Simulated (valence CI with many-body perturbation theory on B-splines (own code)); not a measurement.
**Cn XCVIII in brief**

Method: relativistic CI+MBPT: five valence electrons over a frozen Dirac-Fock core [Ne], a basis of 9 s, 9 p, 8 d, 6 f, 3 g, 1 h functions for each j, with the one-electron correlation potential Σ1 (screened to all orders), the two-electron term Σ2, the three-electron term Σ3, Breit, model QED; selected single and double excitations, second order for the rest, scaled by the run's own slope (own B-spline code, finite nucleus).

The last digits are not significant, and no measured levels were compared; by estimate large intervals hold to a few tenths of a per cent, small ones and those within an open d or f shell to about a per cent. Among the levels kept, up to 1500 cm⁻¹ of a level comes from second order outside the variational space, and about a tenth of that is noise between levels of different J, which matters for small intervals. The start configuration was taken from a lighter ion of the sequence.

Levels are named by their leading jj configuration (3d3/2^4 stands for four electrons in 3d with j = 3/2), which in mixed levels can hold well under half, so a name can repeat and another be missing.

Rates and lifetimes use the calculated energies. Strong lines usually hold to 10 to 20 %, long lifetimes can be off by a factor of two.

Question: What is the ground level?

Answer: (3s^2 3p1/2^2 3p3/2) J=3/2, composition 50 % 3s2.3p3 2P° + 28 % 3s2.3p3 2D° + 23 % 3s2.3p3 4S°, g = 1.303.

Question: Where does the other parity begin?

Answer: At (3s^2 3p1/2^2 3d3/2) J=3/2, 396.1 eV.

Question: How well does LS coupling describe the low levels?

Answer: Among the lowest 20 levels the leading LS term, summed over configurations, holds 48 % on average. For single configurations the figures are 45 % in LS and 89 % in jj coupling. Terms mix most in the J = 7/2 level at 3708.1 eV, where the leading one holds 29 %.

Question: What are the static dipole polarisabilities of the lowest levels?

Answer: (3s^2 3p1/2^2 3p3/2) J=3/2 0.000259 (tensor 1.3e-05) bohr³, of which the core gives 6.23e-06.

Question: Among levels below 4102.0 eV, which E1 lines absorb most strongly from the ground level?

Answer: to (3s^2 3p1/2 3p3/2 3d3/2) J=3/2 at 0.3584 nm, f = 0.811; to (3s^2 3p1/2 3p3/2 3d3/2) J=5/2 at 0.3621 nm, f = 0.552; to (3s^2 3p1/2 3p3/2 3d3/2) J=1/2 at 0.3593 nm, f = 0.271.

The run behind this took 33 s (wall time) on one thread of Arm Neoverse V1. The host was shared with other jobs.
